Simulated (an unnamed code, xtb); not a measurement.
C5H2ClF3: which of two isomers lies lower

Structure a: `FC(F)(F)/C=C1C=C/1Cl`, a singlet. Structure b: `C#C/C(Cl)=C/C(F)(F)F`, a singlet. Both are isolated molecules in the gas phase, relaxed with PBE0-D3(BJ)/def2-SVP.

a (Å):

```yaml
atoms:
  - { symbol: C, position_ang: [-2.3855, 0.3968, -0.4413] }
  - { symbol: C, position_ang: [-1.4584, 0.9949, -1.4310] }
  - { symbol: C, position_ang: [-0.3986, 1.7107, -1.0537] }
  - { symbol: C, position_ang: [0.7808, 2.4915, -1.3349] }
  - { symbol: C, position_ang: [0.4463, 2.2975, -0.0694] }
  - { symbol: Cl, position_ang: [0.7707, 2.5507, 1.5495] }
  - { symbol: F, position_ang: [-2.0306, 0.6844, 0.8183] }
  - { symbol: F, position_ang: [-3.6466, 0.8278, -0.6061] }
  - { symbol: F, position_ang: [-2.4386, -0.9416, -0.5412] }
  - { symbol: H, position_ang: [-1.6830, 0.8197, -2.4839] }
  - { symbol: H, position_ang: [1.4488, 2.9201, -2.0780] }
```

b (Å):

```yaml
atoms:
  - { symbol: C, position_ang: [0.4557, 1.9758, 1.0206] }
  - { symbol: C, position_ang: [0.3091, 0.8119, 0.7157] }
  - { symbol: C, position_ang: [0.1428, -0.5584, 0.3770] }
  - { symbol: C, position_ang: [-0.2793, -0.9646, -0.8315] }
  - { symbol: C, position_ang: [-0.4730, -2.3929, -1.2433] }
  - { symbol: Cl, position_ang: [0.5263, -1.6734, 1.6444] }
  - { symbol: F, position_ang: [0.6586, -3.0964, -1.1764] }
  - { symbol: F, position_ang: [-0.9019, -2.4388, -2.5072] }
  - { symbol: F, position_ang: [-1.3773, -3.0189, -0.4883] }
  - { symbol: H, position_ang: [0.5857, 3.0081, 1.2917] }
  - { symbol: H, position_ang: [-0.5052, -0.2131, -1.5894] }
```

Task: Estimate which is lower in electronic energy at CCSD(T)/def2-SVP + ΔMP2/def2-TZVPP, and by roughly how much.

Result: The CCSD(T)/def2-SVP + ΔMP2/def2-TZVPP calculation puts structure b lower, by 68.2 kJ/mol.

Level by level:

```
                             level              geometry  E(b) − E(a) (kJ/mol)  departure from the last row (kJ/mol)  job, with rough time for the two
                          GFN2-xTB              GFN2-xTB                   −50.2                                 +18.0                      optimisation
                         HF/STO-3G              GFN2-xTB                   −88.8                                 −20.6              single point, 0.46 s
                r2SCAN-D4/def2-SVP              GFN2-xTB                   −31.2                                 +37.0               single point, 4.3 s
              PBE0-D3(BJ)/def2-SVP  PBE0-D3(BJ)/def2-SVP                   −21.5                                 +46.7                optimisation, 30 s
                       HF/def2-SVP  PBE0-D3(BJ)/def2-SVP                   −49.5                                 +18.7           part of the CCSD(T) run
                      MP2/def2-SVP  PBE0-D3(BJ)/def2-SVP                   −60.3                                  +7.9           part of the CCSD(T) run
                  CCSD(T)/def2-SVP  PBE0-D3(BJ)/def2-SVP                   −62.2                                  +6.0                      single point
CCSD(T)/def2-SVP + ΔMP2/def2-TZVPP  PBE0-D3(BJ)/def2-SVP                   −68.2                                                   single point, 1.8 min
```

As drawn, b has 1 C≡C in place of 1 C–C, 1 C=C. Structure a has a 3-membered ring, b no ring.

The levels shown agree on the order. The largest departure from CCSD(T)/def2-SVP + ΔMP2/def2-TZVPP is that of PBE0-D3(BJ)/def2-SVP, 46.7 kJ/mol. The last row adds to CCSD(T) the change of the MP2 difference between the two basis sets, here −6.0 kJ/mol.

With thermal terms from frequencies at re-optimised GFN2-xTB minima (ideal gas, soft modes damped towards free rotors, one conformer each, 298.15 K, 1 atm): on the last row, ΔE + ΔZPE = −70.2, ΔH = −69.0, ΔG = −70.8 kJ/mol.

The correlated steps freeze 13 core orbitals. Run with the unnamed code, xtb 6.7.1; the last row on 4 threads of Arm Neoverse V1 on a shared host.

Wall times with 11 atoms in the input: unnamed code (10 runs), 0.22 to 44 s each. They ran on 4 threads of Arm Neoverse V1. Each time covers all that its run computed. The machines were shared, so the times are rough. The unnamed code was a development build.
